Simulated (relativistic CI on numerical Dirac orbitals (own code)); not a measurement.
## Forbidden transitions in Og⁷²⁺

Calculated at this level of theory: Dirac-Coulomb-Breit CI, KLI orbitals optimised for each configuration, a model potential for QED, unscaled Slater integrals (own radial code, finite nucleus).

Configurations in the expansion (outside the closed core [Ar] 3d10): 4s2 4p6 4d10, 4s2 4p6 4d9 4f, 4s2 4p5 4d10 4f, 4s2 4p6 4d9 5s, 4s 4p6 4d10 4f, 4s2 4p6 4d9 5p, 4s2 4p6 4d9 5d, 4s2 4p5 4d10 5s, 4p6 4d10 4f2, 4p6 4d9 4f3, 4p5 4d10 4f3, 4p6 4d9 4f2 5s, 4p6 4d9 4f2 5p, 4p6 4d9 4f2 5d. Double excitations out of closed p, d and f shells are left out; levels of such configurations are missing from the list, as are those of other unlisted configurations, and high levels can miss mixing partners. These lack a partner that the ground configuration has and come out too high: 4s2 4p5 4d10 5s.

```csv
λ vac (nm),Lower,Upper,Type,A (s⁻¹),E lower (eV),E upper (eV)
0.24973,4s2 4p6 4d9 4f 3H°_5 [4],4p6 4d9 4f3 3H°_5 [101],E2,9.52e+06,418.67,5383.49
0.24989,4s2 4p6 4d9 4f 3F°_3 [6],4p6 4d9 4f3 3G°_4 [104],E2,7.41e+06,426.37,5387.91
0.24994,4s2 4p6 4d9 4f 3G°_4 [7],4p6 4d9 4f3 3G°_4 [104],E2,1.00e+07,427.29,5387.91
0.25018,4s2 4p6 4d9 4f 3D°_2 [5],4p6 4d9 4f3 3P°_0 [99],E2,1.45e+07,421.16,5376.87
0.25036,4s2 4p6 4d9 4f 3H°_6 [8],4p6 4d9 4f3 3L°_8 [130],E2,8.30e+06,477.16,5429.35
0.25081,4s2 4p6 4d9 4f 3H°_5 [4],4p6 4d9 4f3 3K°_6 [94],E2,2.75e+06,418.67,5362.06
0.25082,4s2 4p6 4d9 4f 3H°_5 [4],4p6 4d9 4f3 3L°_7 [93],E2,1.14e+07,418.67,5361.85
0.25096,4s2 4p6 4d9 4f 3H°_6 [8],4p6 4d9 4f3 5L°_8 [107],E2,2.85e+06,477.16,5417.64
0.25125,4s2 4p6 4d9 4f 3G°_4 [7],4p6 4d9 4f3 3K°_6 [94],E2,9.03e+06,427.29,5362.06
0.48781,4s 4p6 4d10 4f 3F°_4 [72],4p6 4d10 4f2 3H_6 [85],E3,1.13e+08,2533.82,5075.49
0.48904,4s 4p6 4d10 4f 1F°_3 [73],4p6 4d10 4f2 3F_4 [86],E3,1.05e+08,2541.78,5077.05
0.49599,4s 4p6 4d10 4f 3F°_3 [71],4p6 4d10 4f2 3P_0 [78],E3,1.43e+08,2475.82,4975.56
0.80202,4s2 4p6 4d10 1S_0 [1],4s2 4p6 4d9 5s 3D_2 [35],E2,1.16e+10,0.00,1545.90
0.91748,4s2 4p6 4d10 1S_0 [1],4s2 4p6 4d9 5s 1D_2 [31],E2,1.12e+10,0.00,1351.36
1.1743,4s2 4p6 4d9 4f 3H°_4 [14],4s2 4p6 4d9 5p 3F°_2 [36],E2,2.48e+09,611.12,1666.91
1.1763,4s2 4p6 4d9 4f 3H°_5 [4],4s2 4p6 4d9 5p 3F°_3 [33],E2,2.15e+09,418.67,1472.72
2.5847,4s2 4p6 4d10 1S_0 [1],4s2 4p6 4d9 4f 1D°_2 [9],M2,9.71e+05,0.00,479.68
6.0578,4s2 4p6 4d9 4f 3D°_2 [5],4s2 4p6 4d9 4f 3G°_3 [16],M1,3.44e+06,421.16,625.83
6.1157,4s2 4p6 4d9 4f 1D°_2 [9],4s2 4p6 4d9 4f 3F°_3 [20],M1,1.21e+07,479.68,682.41
6.1235,4s2 4p6 4d9 4f 3P°_1 [3],4s2 4p6 4d9 4f 3F°_2 [15],M1,7.44e+06,413.46,615.93
6.2160,4s2 4p6 4d9 4f 3F°_3 [6],4s2 4p6 4d9 4f 3G°_3 [16],M1,1.83e+07,426.37,625.83
6.2235,4s2 4p6 4d9 4f 3H°_6 [8],4s2 4p6 4d9 4f 3H°_5 [19],M1,4.96e+07,477.16,676.37
6.2448,4s2 4p6 4d9 4f 3G°_4 [7],4s2 4p6 4d9 4f 3G°_3 [16],M1,4.00e+07,427.29,625.83
6.2932,4s2 4p6 4d9 4f 3F°_4 [10],4s2 4p6 4d9 4f 3G°_4 [21],M1,2.05e+07,487.48,684.50
6.3606,4s2 4p6 4d9 4f 3F°_4 [10],4s2 4p6 4d9 4f 3F°_3 [20],M1,2.42e+07,487.48,682.41
6.3659,4s2 4p6 4d9 4f 3D°_2 [5],4s2 4p6 4d9 4f 3F°_2 [15],M1,2.39e+07,421.16,615.93
6.3997,4s2 4p6 4d9 4f 3G°_5 [11],4s2 4p6 4d9 4f 3G°_4 [21],M1,3.54e+07,490.76,684.50
6.4270,4s2 4p6 4d9 5s 1D_2 [31],4s2 4p6 4d9 5s 3D_1 [34],M1,6.12e+07,1351.36,1544.27
6.4424,4s2 4p6 4d9 4f 3H°_5 [4],4s2 4p6 4d9 4f 3H°_4 [14],M1,4.83e+07,418.67,611.12
6.4431,4s2 4p6 4d9 4f 3D°_3 [12],4s2 4p6 4d9 4f 3G°_4 [21],M1,5.20e+06,492.07,684.50
6.5052,4s2 4p6 4d9 4f 1D°_2 [9],4s2 4p6 4d9 4f 3P°_2 [18],M1,2.43e+07,479.68,670.27
6.5137,4s2 4p6 4d9 4f 3D°_3 [12],4s2 4p6 4d9 4f 3F°_3 [20],M1,2.47e+07,492.07,682.41
6.5408,4s2 4p6 4d9 4f 3F°_3 [6],4s2 4p6 4d9 4f 3F°_2 [15],M1,2.80e+07,426.37,615.93
6.5638,4s2 4p6 4d9 4f 3F°_4 [10],4s2 4p6 4d9 4f 3H°_5 [19],M1,1.59e+06,487.48,676.37
6.6797,4s2 4p6 4d9 4f 3G°_5 [11],4s2 4p6 4d9 4f 3H°_5 [19],M1,1.07e+07,490.76,676.37
6.7446,4s2 4p6 4d9 4f 3G°_4 [7],4s2 4p6 4d9 4f 3H°_4 [14],M1,9.37e+06,427.29,611.12
6.9573,4s2 4p6 4d9 4f 3D°_3 [12],4s2 4p6 4d9 4f 3P°_2 [18],M1,1.10e+07,492.07,670.27
8.0152,4s2 4p6 4d9 4f 3D°_1 [13],4s2 4p6 4d9 4f 3P°_2 [18],M1,2.19e+07,515.59,670.27
17.486,4s2 4p6 4d9 4f 3D°_2 [5],4s2 4p6 4d9 4f 3D°_3 [12],M1,1.13e+06,421.16,492.07
18.722,4s2 4p6 4d9 4f 3P°_1 [3],4s2 4p6 4d9 4f 1D°_2 [9],M1,8.35e+05,413.46,479.68
19.001,4s2 4p6 4d9 4f 3H°_4 [14],4s2 4p6 4d9 4f 3H°_5 [19],M1,1.65e+06,611.12,676.37
19.535,4s2 4p6 4d9 4f 3G°_4 [7],4s2 4p6 4d9 4f 3G°_5 [11],M1,1.32e+06,427.29,490.76
20.288,4s2 4p6 4d9 4f 3F°_3 [6],4s2 4p6 4d9 4f 3F°_4 [10],M1,1.00e+06,426.37,487.48
21.200,4s2 4p6 4d9 4f 3H°_5 [4],4s2 4p6 4d9 4f 3H°_6 [8],M1,1.23e+06,418.67,477.16
22.224,4p6 4d9 4f3 3L°_7 [93],4p6 4d9 4f3 5L°_8 [107],M1,2.50e+06,5361.85,5417.64
```

Terms are leading LS components. Brackets give the number of a level in order of energy, since labels repeat. The list gives strong lines, with weight on those to low levels, among the lowest 200 of 2548 levels, so that lines to higher ones, which can be the strongest, are missing. Levels whose partners in the same complex of configurations lie outside the list can be far off, and so can their lines. Rates are taken at the computed energies, electric ones in the length gauge.

At this charge energies of transitions that change n are usually good to better than 1 %, and those within a shell (Δn = 0) to a few per cent.

LS names give the leading component of a level, which can be under half, so a name can repeat, a term be missing and a line seem to break the LS rules.

The calculation behind this took 3.2 s of wall time on one thread of Arm Neoverse N1. The host was shared with other jobs, which can slow a run.
